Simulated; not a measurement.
Cost and result for the atomization energy of `CBC(C)N` (15 atoms, 14 bonds).

Z-matrix (Å, degrees):
```
C
B 1 1.555
H 1 1.091 2 114.4
H 1 1.102 2 106.2 3 116.2
H 1 1.093 2 113.3 3 -127.4
C 2 1.566 1 123.6 3 157.8
H 2 1.203 1 120.3 3 -26.0
N 6 1.457 2 114.5 1 -5.3
C 6 1.529 2 110.7 1 -129.3
H 6 1.112 2 103.3 1 117.5
H 8 1.013 6 111.0 2 172.7
H 8 1.012 6 111.5 2 53.2
H 9 1.093 6 110.7 2 65.3
H 9 1.092 6 111.3 2 -55.7
H 9 1.095 6 110.7 2 -175.7
```

Total charge 0; spin multiplicity 1. The structure was optimised at the PBE0-D4/def2-TZVP level. It is one conformer, not always the lowest. Program: an electronic-structure code. All runs use 4 threads of an Arm Neoverse V1 on a shared host. Times are those of one run each, without the atoms' runs, and a repeat can differ threefold. Electronic energies, without spin–orbit coupling; frozen cores. CCSD(T)/CBS adds CCSD(T) − MP2 in def2-TZVPP to the MP2 limit, and its time is that of the two runs behind it. T1 = 0.010. B3LYP takes the VWN-RPA correlation (the form of Gaussian; ORCA's B3LYP/G).

CCSD(T)/CBS is a level of theory with its own doubt, some kJ/mol a heavy atom from the limit and from the frozen cores, so smaller differences don't rank the functionals.

| level | functions | wall time | atomization (kcal/mol) | difference from CCSD(T)/CBS | per bond |
| --- | --- | --- | --- | --- | --- |
| PBE-D4/def2-TZVPP (with forces) | 295 | 3 s | 1379.6 | 27.7 | 2.0 |
| PBE0-D4/def2-TZVPP | 295 | 3.4 s | 1363.0 | 11.1 | 0.8 |
| r2SCAN-D4/def2-TZVPP (with forces) | 295 | 6 s | 1357.1 | 5.2 | 0.4 |
| B3LYP-D4/def2-TZVPP (with forces) | 295 | 6 s | 1360.3 | 8.4 | 0.6 |
| B2PLYP/def2-TZVPP | 295 | 7 s | 1343.8 | -8.1 | -0.6 |
| ωB97X-V/def2-TZVPP | 295 | 9.5 s | 1357.9 | 6.0 | 0.4 |
| ωB97M-V/def2-TZVPP (with forces) | 295 | 14 s | 1360.6 | 8.7 | 0.6 |
| MP2/def2-QZVPP | 585 | 38 s | 1350.9 | -1.0 | -0.1 |
| CCSD(T)/def2-TZVPP | 295 | 15 min | 1321.3 | -30.6 | -2.2 |
| CCSD(T)/CBS(def2) | – | 16 min | 1351.9 | 0.0 | 0.0 |

The D4 term adds +9.8 kcal/mol with B3LYP and +5.2 kcal/mol with PBE0; it sums over pairs of atoms, weighted by their polarisabilities, and B3LYP, whose exchange is more repulsive, gets the larger term. From PBE to PBE0 (25 % exact exchange), in def2-TZVPP and without D4, the atomization energy moves by −15.6 kcal/mol: exact exchange takes away binding that semilocal exchange gives to molecules. In def2-TZVPP, CCSD(T) changes the Hartree–Fock value by +308.8 kcal/mol (the triples alone add +15.5 kcal/mol) and MP2 changes it by +320.4 kcal/mol; breaking electron pairs costs correlation energy, which Hartree–Fock lacks.
